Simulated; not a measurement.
All-electron atom: the mendelevium ion Md2+ in [Rn] 5f12 7d1 (not the ground configuration). All-electron calculation, Dirac Kohn-Sham, PBE, spin-unpolarised, spherical densities, finite nucleus; open shells fill j = l - 1/2 first; Fermi nuclear charge, rms radius 5.89 fm (estimated from 0.836 A^(1/3) + 0.57 fm). Program: a radial shooting solver on a logarithmic mesh with Libxc functionals.

Spin-orbit splittings of the eigenvalues, e(l+1/2) - e(l-1/2), with zeta = 2 splitting/(2l+1) and mean radii in bohr:

| shell | occ. | splitting (eV) | zeta (eV) | <r> j=l-1/2 | <r> j=l+1/2 |
|---|---|---|---|---|---|
| 2p | 6 | 6158 | 4105 | 0.03877 | 0.05031 |
| 3p | 6 | 1453 | 968.8 | 0.1188 | 0.1394 |
| 3d | 10 | 277.0 | 110.8 | 0.1196 | 0.1255 |
| 4p | 6 | 396.2 | 264.2 | 0.2712 | 0.3103 |
| 4d | 10 | 69.94 | 27.98 | 0.3037 | 0.3148 |
| 4f | 14 | 19.55 | 5.584 | 0.2970 | 0.3023 |
| 5p | 6 | 103.5 | 69.01 | 0.5724 | 0.6542 |
| 5d | 10 | 15.29 | 6.114 | 0.7131 | 0.7408 |
| 5f | 12 | 2.264 | 0.6468 | 1.022 | 1.054 |
| 6p | 6 | 16.58 | 11.06 | 1.347 | 1.603 |
| 7d | 1 | 0.2067 | 0.08267 | 5.776 | 5.904 |

The run behind this took 0.2 s (wall time) on one thread (processor not recorded).
